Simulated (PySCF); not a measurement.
Ground-state electric properties of a mixed set of molecules.

All values: PBE0/pcSseg-1 (PySCF) at PBE0-D3(BJ)/def2-SVP geometries, gas phase, one conformer each. The calculation is non-relativistic, for bromine too.

(1) Rank by the highest Hirshfeld charge on any atom, lowest value first.
A. `C#C[SiH2]CC`
B. `C=Cc1cpcn1CC`
C. `CCc1[nH]ccp1`
D. `Cc1c(cccc1)C(=O)Br`
E. `FB(F)[SiH2]N[SiH3]`

(2) Rank by HOMO–LUMO gap, highest first.
A. `Cc1ccccc1C(=O)Br`
B. `C=Cc1cpcn1CC`
C. `FB(F)[SiH2]N[SiH3]`
D. `C#C[SiH2]CC`
E. `CCc1[nH]ccp1`

(3) Rank by HOMO energy, lowest first.
A. `Cc1ccccc1C(=O)Br`
B. `c1[nH]c(pc1)CC`
C. `C#C[SiH2]CC`
D. `C=Cc1cpcn1CC`
E. `B(F)([SiH2]N[SiH3])F`

Results:

(1) B (+0.053 e), C (+0.151 e), D (+0.166 e), E (+0.344 e), A (+0.355 e).

(2) D (8.04 eV), C (6.45 eV), E (6.05 eV), A (5.52 eV), B (5.16 eV).

(3) C (-8.01 eV), A (-7.71 eV), E (-7.55 eV), B (-6.13 eV), D (-5.99 eV).

All values together:

```csv
SMILES,formula,μ (D),HOMO (eV),LUMO (eV),lowest IAO charge (e),highest IAO charge (e),lowest Hirshfeld charge (e),highest Hirshfeld charge (e)
FB(F)[SiH2]N[SiH3],BF2H6NSi2,1.79,-7.55,-1.10,-0.926 (N),+0.734 (Si),-0.329 (N),+0.344 (Si)
CCc1[nH]ccp1,C5H8NP,3.52,-6.13,-0.08,-0.417 (C),+0.280 (H),-0.151 (C),+0.151 (H)
Cc1ccccc1C(=O)Br,C8H7BrO,3.85,-7.71,-2.19,-0.416 (C),+0.322 (C),-0.169 (O),+0.166 (C)
C#C[SiH2]CC,C4H8Si,0.80,-8.01,0.03,-0.532 (C),+0.776 (Si),-0.154 (C),+0.355 (Si)
C=Cc1cpcn1CC,C7H10NP,3.82,-5.99,-0.82,-0.418 (C),+0.262 (P),-0.146 (C),+0.053 (H)
```

Conformers: `[F:1][B:2]([F:3])[SiH2:4][NH:5][SiH3:6]` with F1–B2–Si4–N5 -22°, B2–Si4–N5–Si6 -32°; `[CH3:1][CH2:2][c:3]1[nH:4][cH:5][cH:6][p:7]1` with C1–C2–C3–N4 73°; `[CH3:1][c:2]1[cH:3][cH:4][cH:5][cH:6][c:7]1[C:8](=[O:9])[Br:10]` with C6–C7–C8–O9 -176°; `[CH:1]#[C:2][SiH2:3][CH2:4][CH3:5]` with C2–Si3–C4–C5 58°; `[CH2:1]=[CH:2][c:3]1[cH:4][p:5][cH:6][n:7]1[CH2:8][CH3:9]` with C1–C2–C3–C4 -16°, C6–N7–C8–C9 97°.

Time and hardware: 5 timed runs behind this (PBE0/pcSseg-1 NMR shielding; inputs of 12 to 19 atoms) took 15 to 63 s of wall time each (median 24 s), on one thread of various Arm Neoverse processors. The hosts were shared, so the times are rough.
